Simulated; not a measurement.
The gradient vanishes at this geometry of NbF5 (point group D3h).

```xyz
6

Nb     0.0001    -0.0001     0.0001
F      1.5027    -0.9060    -0.5684
F     -0.3176     0.2137     1.8044
F     -1.1835     0.6914    -1.2341
F     -0.9639    -1.6100     0.0203
F      0.9621     1.6111    -0.0223
```
Charge 0, spin multiplicity 1.

**Question.** A frequency calculation with B3LYP (VWN5)/def2-TZVP with def2 ECPs, unrestricted as run follows. What does it show?

**Answer.** Minimum. Vibrational wavenumbers (cm⁻¹): 99, 100, 220, 220, 253, 276 (the lowest ones). No other multiplicity that converged ends lower. At this point <S²> = 0.00. Spin–orbit coupling is left out, which matters for heavy atoms.
